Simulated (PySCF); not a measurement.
How methods differ on the ionisation energy of Pa⁵⁵⁺

Pa⁵⁵⁺ [Kr] (1S) → Pa⁵⁶⁺ [Ar] 3d10 4s2 4p5 (2P), as a difference of total energies. All numbers are calculated (PySCF 2.14, scalar relativity by spin-free X2C-1e, in an uncontracted even-tempered set (18 s from 8 bohr⁻², ratio 2.5; 14 p from 10 bohr⁻², ratio 2.5; 8 d from 18 bohr⁻², ratio 2.5; 4 f from 53 bohr⁻², ratio 2.7; 4 g from 79 bohr⁻², ratio 2.7)). Correlated levels: outer shells: [Ne] frozen; virtual orbitals above 40 to 60 times the deepest correlated orbital energy dropped. The calculations carry no spin-orbit coupling.

```tsv
method	ionisation energy (eV)
UHF	3570.8
LDA	3572.6
PBE	3571.9
PBE0	3572.2
r2SCAN	3572.9
r2SCANh	3572.9
BP86	3572.6
MP2 (outer shells)	3572.6
SCS-MP2 (outer shells)	3572.3
```

A first-order spin-orbit estimate (lowest level to lowest level, LS coupling) adds -84.646 eV.

Breit and QED terms and the two-electron picture change are absent.

For comparison: 3488 ± 5 eV (theoretical estimate listed by NIST; NIST Atomic Spectra Database, ionization energies).
